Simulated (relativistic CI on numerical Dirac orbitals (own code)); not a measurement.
**Line list: Electric-dipole lines, Hs⁷⁺**

Computed by Dirac-Coulomb-Breit CI, KLI orbitals optimised for each configuration, a model potential for QED, unscaled Slater integrals (own radial code, finite nucleus).

CI space (outside the closed core [Xe] 4f14 5d10 6s2): 5f14 6p6 6d, 5f14 6p6 7s, 5f14 6p6 6f, 5f14 6p6 7p, 5f14 6p5 6d2, 5f14 6p6 6g, 5f14 6p6 7d, 5f14 6p6 8s, 5f13 6p6 6d2, 5f14 6p6 8p, 5f14 6p6 5g, 5f14 6p5 6d 6f, 5f13 6p6 6d 7s, 5f14 6p6 7f, 5f14 6p6 9s, 5f14 6p5 6d 7s, 5f13 6p6 6d 5g, 5f14 6p6 9p, 5f14 6p5 6d 6g, 5f13 6p6 6d 7p, 5f14 6p5 6d 7p. Double excitations out of closed p, d and f shells are left out; levels of such configurations are missing from the list, as are those of other unlisted configurations, and high levels can miss mixing partners.

```csv
λ vac (nm),Lower,Upper,A (s⁻¹),log gf,S velocity/length
15.407,5f14 6p6 6d 2D_3/2 [1],5f14 6p5 6d2 2D°_3/2 [336],5.82e+11,0.92,0.60
15.528,5f14 6p6 6d 2D_5/2 [2],5f14 6p5 6d2 2P°_3/2 [371],3.65e+11,0.72,0.67
15.549,5f14 6p6 6d 2D_5/2 [2],5f14 6p5 6d2 2F°_7/2 [370],3.64e+11,1.02,0.63
15.631,5f14 6p6 6d 2D_3/2 [1],5f14 6p5 6d2 2P°_1/2 [314],2.86e+11,0.32,0.66
15.643,5f14 6p6 6d 2D_5/2 [2],5f14 6p5 6d2 2D°_5/2 [361],4.17e+11,0.96,0.59
16.527,5f14 6p6 6d 2D_3/2 [1],5f14 6p5 6d2 4G°_5/2 [259],1.38e+11,0.53,0.62
20.694,5f14 6p6 6d 2D_3/2 [1],5f13 6p6 6d2 2F°_5/2 [158],6.95e+10,0.43,0.57
20.883,5f14 6p6 6d 2D_3/2 [1],5f14 6p6 7f 2F°_5/2 [150],1.52e+11,0.77,0.58
21.751,5f14 6p6 7s 2S_1/2 [3],5f13 6p6 6d 7s 2P°_3/2 [201],2.13e+11,0.78,0.57
21.813,5f14 6p6 7s 2S_1/2 [3],5f13 6p6 6d 7s 2P°_1/2 [200],2.35e+11,0.53,0.53
21.888,5f14 6p6 6d 2D_5/2 [2],5f13 6p6 6d 7s 2D°_5/2 [152],9.29e+10,0.60,0.51
21.898,5f14 6p6 7p 2P°_1/2 [4],5f13 6p6 6d 7p 2D_3/2 [283],2.12e+11,0.79,0.56
21.904,5f14 6p6 6d 2D_5/2 [2],5f14 6p6 7f 2F°_7/2 [151],1.33e+11,0.88,0.56
22.101,5f14 6p6 6d 2D_5/2 [2],5f13 6p6 6d2 2D°_5/2 [147],1.98e+11,0.94,0.52
22.440,5f14 6p6 6d 2D_3/2 [1],5f14 6p5 6d2 2P°_1/2 [123],2.94e+11,0.65,0.60
22.518,5f14 6p6 6d 2D_3/2 [1],5f13 6p6 6d2 2F°_5/2 [119],1.63e+11,0.87,0.61
22.645,5f14 6p6 6d 2D_3/2 [1],5f13 6p6 6d2 2D°_3/2 [116],8.18e+10,0.40,0.52
22.688,5f14 6p6 6d 2D_5/2 [2],5f13 6p6 6d2 2P°_3/2 [143],1.54e+11,0.68,0.60
22.722,5f14 6p6 6d 2D_3/2 [1],5f13 6p6 6d2 2D°_3/2 [115],7.35e+10,0.36,0.53
23.266,5f14 6p6 6d 2D_5/2 [2],5f13 6p6 6d2 2F°_7/2 [131],8.93e+10,0.76,0.62
29.664,5f14 6p5 6d2 4F°_5/2 [10],5f14 6p5 6d 6f 4G_7/2 [354],4.62e+10,0.69,0.86
30.012,5f14 6p5 6d2 4G°_7/2 [11],5f14 6p5 6d 6f 2G_9/2 [358],6.25e+10,0.93,0.88
30.215,5f14 6p5 6d2 4G°_9/2 [15],5f14 6p5 6d 6f 4H_11/2 [380],6.10e+10,1.00,0.84
30.293,5f14 6p5 6d2 4G°_11/2 [19],5f14 6p5 6d 6f 4H_13/2 [395],4.43e+10,0.93,0.83
30.807,5f14 6p5 6d2 4G°_11/2 [19],5f14 6p5 6d 6f 4H_13/2 [381],4.92e+10,0.99,0.83
34.706,5f14 6p6 6d 2D_5/2 [2],5f14 6p6 6f 2F°_7/2 [8],1.87e+10,0.43,1.07
56.000,5f14 6p6 7p 2P°_1/2 [4],5f14 6p6 7d 2D_3/2 [18],1.27e+10,0.38,0.77
73.188,5f14 6p6 6f 2F°_5/2 [6],5f14 6p6 5g 2G_7/2 [121],1.01e+10,0.81,0.82
75.262,5f14 6p6 6f 2F°_7/2 [8],5f14 6p6 5g 2G_9/2 [120],1.01e+10,0.93,0.80
82.352,5f14 6p6 7p 2P°_3/2 [5],5f14 6p6 7d 2D_5/2 [22],7.92e+09,0.68,0.70
```

Terms are leading LS components. Brackets give the number of a level in order of energy, since labels repeat. The list gives strong lines, with weight on those to low levels, among the lowest 400 of 875 levels, so that lines to higher ones, which can be the strongest, are missing. Levels whose partners in the same complex of configurations lie outside the list can be far off, and so can their lines. Rates are taken at the computed energies, electric ones in the length gauge. A velocity-to-length ratio far from 1 marks an uncertain rate.

At this charge configurations can still be misplaced by up to about 7 % of their energy. Levels and lines within the n = 5 or 6 shells can be off by up to 10 % or somewhat more, and those that change n by about 2 %, since core polarisation is missing. Levels that differ in their count of f electrons can be misplaced by several ten thousand cm⁻¹, since the correlation energy of f electrons is missing or only estimated; rates across such gaps can be off by orders of magnitude.

LS names give the leading component of a level, which can be under half, so a name can repeat, a term be missing and a line seem to break the LS rules.

Cost: the calculation behind this took 5.2 s (wall time) on one thread of Arm Neoverse N1. The host was shared with other jobs.
